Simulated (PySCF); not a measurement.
Al(H)2(F)(HOMe) (CH6AlFO), SMILES OC.[AlH2][F] (of its parts, which are bonded in the computed structure), neutral, multiplicity 1.

Coordinates come from a B3LYP-D3(BJ)/def2-SVP optimisation.

These are C-PCM-PBE0/def2-SVP (PySCF) values and carry that method's errors.

The values are the electrostatic part of the solvation free energy, E(continuum) − E(gas) at the gas-phase geometry, in a cavity of scaled van der Waals radii (PySCF's table); cavitation and dispersion terms are not included. A continuum can't describe solvent molecules that bind to the metal. In vacuum the orbital gap is 7.87 eV. The dipole moment in vacuum is 5.07 D.

Computed values in water (ε = 78.36), ethylethanoate (ε = 5.99), acetonitrile (ε = 35.69):
```tsv
solvent	ε	ΔG(elec) (kcal/mol)	dipole (D)	gap (eV)
water	78.36	-12.1	5.85	8.79
ethylethanoate	5.99	-10.0	5.71	8.70
acetonitrile	35.69	-11.9	5.84	8.78
```
